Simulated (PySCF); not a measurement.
# How exact exchange moves a shielding

Molecule: `F[CH2][GeH2][SiH2]C`, C2H9FGeSi.

Geometry:
```json
{"atom": "C1", "x (Å)": "-1.763", "y (Å)": "0.953", "z (Å)": "0.231"}
{"atom": "Si2", "x (Å)": "-1.251", "y (Å)": "-0.843", "z (Å)": "-0.013"}
{"atom": "Ge3", "x (Å)": "1.016", "y (Å)": "-0.908", "z (Å)": "-0.748"}
{"atom": "C4", "x (Å)": "1.942", "y (Å)": "0.490", "z (Å)": "0.310"}
{"atom": "F5", "x (Å)": "1.438", "y (Å)": "0.486", "z (Å)": "1.597"}
{"atom": "H6", "x (Å)": "-1.067", "y (Å)": "1.437", "z (Å)": "0.933"}
{"atom": "H7", "x (Å)": "-2.780", "y (Å)": "1.021", "z (Å)": "0.646"}
{"atom": "H8", "x (Å)": "-1.742", "y (Å)": "1.503", "z (Å)": "-0.722"}
{"atom": "H9", "x (Å)": "-1.340", "y (Å)": "-1.594", "z (Å)": "1.277"}
{"atom": "H10", "x (Å)": "-2.137", "y (Å)": "-1.531", "z (Å)": "-1.005"}
{"atom": "H11", "x (Å)": "1.688", "y (Å)": "-2.271", "z (Å)": "-0.490"}
{"atom": "H12", "x (Å)": "1.191", "y (Å)": "-0.562", "z (Å)": "-2.243"}
{"atom": "H13", "x (Å)": "1.768", "y (Å)": "1.483", "z (Å)": "-0.137"}
{"atom": "H14", "x (Å)": "3.030", "y (Å)": "0.322", "z (Å)": "0.354"}
```

GIAO shieldings (ppm, equivalent atoms averaged) in PySCF on the PBE0-D3(BJ)/def2-SVP geometry, basis pcSseg-1, gas phase, non-relativistic:

```csv
functional,exact exchange (%),σ(C4),σ(Si2),σ(Ge3),σ(F5)
BLYP,0,92.8,387.4,1491.4,437.1
BP86,0,98.5,399.4,1512.6,441.4
PBE,0,99.1,402.1,1519.4,440.7
PBE0,25,107.9,418.3,1572.7,458.2
mPW1PW91,25,106.9,415.4,1564.2,457.6
BHandHLYP,50,109.9,420.9,1601.4,470.1
HF,100,124.5,453.6,1703.8,491.5
```

**Question.** Fit each shielding as a line in the percentage of exact exchange.

**Answer.** σ(C4) = 97.9 + 0.27 x (rms 2.6 ppm); σ(Si2) = 398.0 + 0.56 x (rms 5.5 ppm); σ(Ge3) = 1511.1 + 1.94 x (rms 10.0 ppm); σ(F5) = 441.7 + 0.52 x (rms 2.8 ppm). The functionals also differ in their semilocal parts, which the line can't hold; Hartree–Fock has no correlation at all.

**Question.** What does the line predict for B3LYP (20 %), and what does the run give?

**Answer.** σ(C4): 103.3 predicted, 100.4 computed; σ(Si2): 409.2 predicted, 401.4 computed; σ(Ge3): 1549.9 predicted, 1536.1 computed; σ(F5): 452.1 predicted, 452.4 computed ppm.

Run times: 8 timed runs behind this (inputs of 14 atoms) took 9.5 to 22 s of wall time each (median 17 s), on one thread of Arm Neoverse V2. Among them: HF/pcSseg-1 NMR shielding, 9.5 s; BHandHLYP/pcSseg-1 NMR shielding, 16 s; PBE0/pcSseg-1 NMR shielding, 17 s; B3LYP/pcSseg-1 NMR shielding, 17 s; BP86/pcSseg-1 NMR shielding, 22 s; PBE/pcSseg-1 NMR shielding, 22 s. Each time covers all that its run computed. The hosts were shared, so the times are rough.
